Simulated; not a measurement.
Results of a calculation; reference values are marked as such.
The neon ion Ne4+, configuration [He] 2s2 2p2 (the NIST ground configuration).

Level of theory: scalar-relativistic Kohn-Sham, LDA (Slater exchange, VWN5 correlation), spin-unpolarised, spherical densities, finite nucleus; Fermi nuclear charge, rms radius 3.0055 fm (a radial shooting solver on a logarithmic mesh with Libxc functionals).

Energy parts (hartree):
| part | energy |
|---|---|
| total | -119.98741 |
| kinetic | 119.92722 |
| electron-nucleus | -266.69955 |
| Hartree | 35.57330 |
| exchange-correlation | -8.78838 |

Orbitals (lengths in bohr, moments of r in powers of bohr; r(max) is where P^2 peaks; r(90%) holds 90 % of the orbital's charge):
| orbital | occ. | eigenvalue (hartree) | <r> | r(90%) | r(max) | <r^2> |
|---|---|---|---|---|---|---|
| 1s | 2 | -34.80925 | 0.1583 | 0.283 | 0.1030 | 0.03377 |
| 2s | 2 | -4.79318 | 0.7665 | 1.19 | 0.6321 | 0.6939 |
| 2p | 2 | -4.01472 | 0.7066 | 1.16 | 0.5357 | 0.6153 |
| 3s | 0 | -1.50496 | 2.080 | 3.04 | 1.907 | 4.927 |
| 3p | 0 | -1.30779 | 2.148 | 3.20 | 1.956 | 5.326 |

The highest occupied level is 2p at -109.25 eV. The electron density at the nucleus is 654.7 e/bohr^3 (large components only). Summed over all electrons, <r^2> = 2.686 bohr^2, which gives a Langevin (diamagnetic) susceptibility term of -2.13 x 10^-6 cm^3/mol.

The calculation behind this needed 0.05 s of wall time on one thread (processor not recorded).
